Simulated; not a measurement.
CH$_{6}$BBrOSi (`BOC([SiH3])Br`). Total charge 0; spin multiplicity 1.

Cartesian coordinates in Å:
```
B -0.7203 -1.7701 -0.5020
O -1.1183 -0.6693 0.1734
C -0.6502 0.6321 -0.0206
Si 1.0835 0.9125 0.7099
Br -0.5788 1.1688 -1.9148
H -1.1905 -2.7991 -0.1200
H 0.0527 -1.6923 -1.4104
H -1.3967 1.3051 0.3989
H 2.0198 0.0069 0.0024
H 1.4595 2.3338 0.5272
H 1.0393 0.5716 2.1560
```

Question: What are the harmonic wavenumbers in cm⁻¹ at PBE0-D4/def2-TZVP (finite differences of forces, unscaled)? (Estimate.)

Answer: the program gave: 61, 134, 163, 196, 226, 392, 439, 497, 616, 704, 779, 904, 930, 939, 971, 1020, 1039, 1148, 1221, 1295, 1415, 2229, 2252, 2263, 2586, 2688, 3126.

Question: Is this a minimum?

Answer: Yes, all 27 modes are real.

Question: Give the ideal-gas thermochemistry at 298.15 K and 1 bar (rigid rotor, harmonic oscillator; point group C1, symmetry number 1).

Answer: Zero-point energy 180.8 kJ/mol; H(298) − E = 203.0 kJ/mol; entropy 365.6 J/(mol·K), of which translation 171.6, rotation 118.1, vibration 75.9; G(298) − E = 94.0 kJ/mol. Modes under 100 cm⁻¹ are hindered rotations or soft bends, so the harmonic entropy is rough.

Wall-clock times of runs on this molecule (11 atoms): PBE0-D4/def2-TZVP relaxation, 1.7 min; PBE0-D4/def2-TZVP vibrational analysis, 3 min. They ran on 4 threads of Arm Neoverse V2. The hosts were shared, and the program was a development build.
